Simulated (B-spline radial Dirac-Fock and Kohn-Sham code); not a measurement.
# Elastic scattering of 200 keV electrons by the free polonium atom

Calculated with a B-spline atomic structure program, using relativistic (Dirac) partial waves in the static field of the Dirac-Fock atom with Furness-McCarthy exchange, without polarisation or absorption potentials.

The run's input, task.json:

```json
{"items": [{
  "Z": 84,
  "q": 0,
  "cfg": [[1, 0, 2], [2, 0, 2], [2, 1, 6], [3, 0, 2], [3, 1, 6], [3, 2, 10], [4, 0, 2], [4, 1, 6], [4, 2, 10], [4, 3, 14], [5, 0, 2], [5, 1, 6], [5, 2, 10], [6, 0, 2], [6, 1, 4]],
  "A": 209,
  "rrms": 5.5628,
  "do": "elastic",
  "energies": [[200000, 0]],
  "theta": [0, 1, 2, 3, 5, 7, 10, 15, 20, 25, 30, 40, 50, 60, 70, 80, 90, 100, 110, 120, 130, 140, 150, 160, 170, 180]
}]}
```

Command: `python xray2_run.py task.json out`

```tsv
θ (°)	dσ/dΩ (Å²/sr)	Sherman function
0	310	0.000
1	34.4	0.000
2	6.11	0.000
3	1.86	0.000
5	0.365	0.000
7	0.117	0.001
10	0.0336	0.002
15	0.00790	0.005
20	0.00283	0.010
25	0.00127	0.015
30	0.000672	0.018
40	0.000257	0.010
50	0.000128	-0.019
60	7.43e-05	-0.068
70	4.76e-05	-0.132
80	3.25e-05	-0.206
90	2.33e-05	-0.283
100	1.74e-05	-0.356
110	1.33e-05	-0.420
120	1.06e-05	-0.465
130	8.59e-06	-0.482
140	7.21e-06	-0.463
150	6.25e-06	-0.402
160	5.63e-06	-0.299
170	5.27e-06	-0.160
180	5.16e-06	0.000
```

The total elastic cross section is 0.171 Å², the first transport cross section 0.000566 Å² and the second, weighted with (3/2) sin²θ, 0.00131 Å². The mean deflection is ⟨1 − cos θ⟩ = 0.00331, and 0.043 % of the collisions scatter beyond 90°.
